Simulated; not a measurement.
Geometry optimisation, DFT r2SCAN-D3(BJ), scalar-relativistic, plane waves, PAW.

Input file:

```yaml
accuracy: low
crystal:
  lattice:
    - [9.654894, 0.0, 0.0]
    - [0.0, 9.654894, 0.0]
    - [0.0, 0.0, 9.654894]
  atoms:
    - { symbol: Cl, position: [0.5064828, 0.3152484, 0.8043801] }
    - { symbol: Cl, position: [0.326739, 0.4129655, 0.7631032] }
    - { symbol: Cl, position: [0.5362805, 0.9775166, 0.1745271] }
    - { symbol: Cl, position: [0.399436, 0.848268, 0.2646859] }
    - { symbol: Cl, position: [0.9578743, 0.5628679, 0.2785937] }
    - { symbol: Cl, position: [0.8068198, 0.5519998, 0.1349807] }
    - { symbol: Cl, position: [-0.0022478, 0.2613847, 0.1655229] }
    - { symbol: Cl, position: [0.0442939, 0.3064496, -0.0328789] }
    - { symbol: Cl, position: [1.0378754, 0.0109551, 0.5403911] }
    - { symbol: Cl, position: [0.8356166, -0.0020477, 0.5902164] }
    - { symbol: Cl, position: [0.5324665, 0.4386018, 0.484155] }
    - { symbol: Cl, position: [0.4167273, 0.4445774, 0.310578] }
    - { symbol: Cl, position: [0.3602865, 0.0274936, 0.705792] }
    - { symbol: Cl, position: [0.3544154, 0.0309554, 0.9143916] }
    - { symbol: Cl, position: [0.5681621, 0.7342998, 0.9618684] }
    - { symbol: Cl, position: [0.6225009, 0.8699245, 0.8128264] }
    - { symbol: Cl, position: [0.0548409, 0.5394462, 0.6657039] }
    - { symbol: Cl, position: [-0.0425238, 0.7132782, 0.7278555] }
    - { symbol: Cl, position: [0.1171944, 0.8078727, 0.0310369] }
    - { symbol: Cl, position: [-0.0368216, 0.8907665, 0.1449138] }
    - { symbol: Cl, position: [0.4725123, 0.6759643, 0.6597573] }
    - { symbol: Cl, position: [0.3462877, 0.7906784, 0.539473] }
    - { symbol: Cl, position: [0.1248534, 0.2585673, 0.6465502] }
    - { symbol: Cl, position: [0.0816667, 0.3243681, 0.4532488] }
basis:
  ecutwfc: 500.0
kpoints:
  mp_grid: { grid: [1, 1, 1] }
hamiltonian:
  xc: r2scan
  dispersion: d3bj
scf:
  occupations: { method: fermi_dirac, width: 0.05 }
  lower_state_search: "off"
relax:
  f_tol: 0.3
  max_steps: 15
  adjacent_minimum: "off"
output:
  write_density: true
  write_potential: true
  elf: true
  volumetric_format: npy
```

Run as:

```bash
$ dft run input.yaml --threads 2 --pin off --max-ram 5120MiB --backend cpu --events-out ev --progress --plain --runs-dir out
```

Task: Where does it end, and by what steps?

Result: It did not converge within its limit. The force dipped under the threshold on the way, but the program's further checks kept it going. Limits of this set-up: coarse k mesh, low accuracy level. After 14 steps the energy has fallen by 4.285 eV; Cl22 moved furthest, 1.45 Å.

```csv
step,energy less start (eV),largest force component (eV/Å),accepted
0,0.0000,1.536,yes
1,-1.3125,0.749,yes
2,-2.1461,0.757,yes
3,-2.6654,0.666,yes
4,-3.0479,0.600,yes
5,-3.3552,0.563,yes
6,-3.5927,0.560,yes
7,-3.7996,0.511,yes
8,-3.9675,0.508,yes
9,-4.0677,0.349,yes
10,-4.1438,0.190,yes
11,-4.1881,0.334,yes
12,-4.2166,0.348,yes
13,-4.2536,0.369,yes
14,-4.2849,0.368,yes
```

```xyz
24
Lattice="9.6549 0.0000 0.0000 0.0000 9.6549 0.0000 0.0000 0.0000 9.6549" Properties=species:S:1:pos:R:3
Cl 5.485 3.772 8.503
Cl 3.565 4.298 8.685
Cl 6.429 9.959 1.960
Cl 4.932 8.979 2.867
Cl 8.496 5.776 3.075
Cl 7.259 6.106 1.541
Cl -0.952 2.300 1.214
Cl -0.481 3.134 -0.558
Cl 10.022 -0.800 5.137
Cl 8.566 0.338 5.952
Cl 5.549 3.627 3.988
Cl 4.375 3.545 2.383
Cl 2.798 0.732 7.783
Cl 3.347 0.825 9.720
Cl 5.183 7.410 8.816
Cl 6.558 8.422 7.759
Cl 0.032 4.690 6.575
Cl -1.219 6.177 7.132
Cl 1.741 6.980 0.820
Cl 0.450 8.509 0.996
Cl 3.384 6.843 5.995
Cl 2.602 6.975 4.156
Cl 1.950 2.647 5.287
Cl 0.894 2.611 3.580
```

The run took 2.9 min on 2 threads of AMD EPYC 7B13 (Zen 3) (shared host), peak memory 1.4 GiB.
